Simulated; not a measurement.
Reactions of C2H10Si3 (`C=C([SiH3])[SiH2][SiH3]`).

Computed with an electronic-structure code on PBE0-D4/def2-TZVP structures; ΔE is electronic, products minus reactants. CCSD(T)/CBS adds triple-zeta CCSD(T) − MP2 to the extrapolated MP2 energy (def2 sets, frozen cores). This one scheme is used for every species. For Br outer-core shells are correlated without core-valence functions, which leaves a few kJ/mol of doubt a bond. Scalar relativity is left out up to krypton. One conformer a species, not always the lowest.

Q: Order these by ΔE at CCSD(T)/CBS, lowest first. (Estimate.)
A. `C=C([SiH3])[SiH2][SiH3]` + SiH₄ → trisilane + `C=C[SiH3]`
B. `C=C([SiH3])[SiH2][SiH3]` + `O[SiH](O)Br` → `O[SiH](Br)O[SiH3]` + `C=C[SiH2][SiH3]`
C. `C=C([SiH3])[SiH2][SiH3]` + `C=C[SiH2]N` → `C=C[SiH2]N[SiH3]` + `C=C([SiH3])[SiH3]`

A: B (-99.2 kJ/mol), C (-54.7 kJ/mol), A (-2.2 kJ/mol).

Largest T1 diagnostic: 0.013, for `[SiH3][SiH2][SiH3]`.

Wall-clock times of runs on species here: PBE0-D4/def2-TZVP vibrational analysis (8 runs), 9 s to 5.3 min each. They ran on 2 to 4 threads of various AMD EPYC, Arm Neoverse and Intel Xeon processors (where recorded). Some shared hosts; development build.
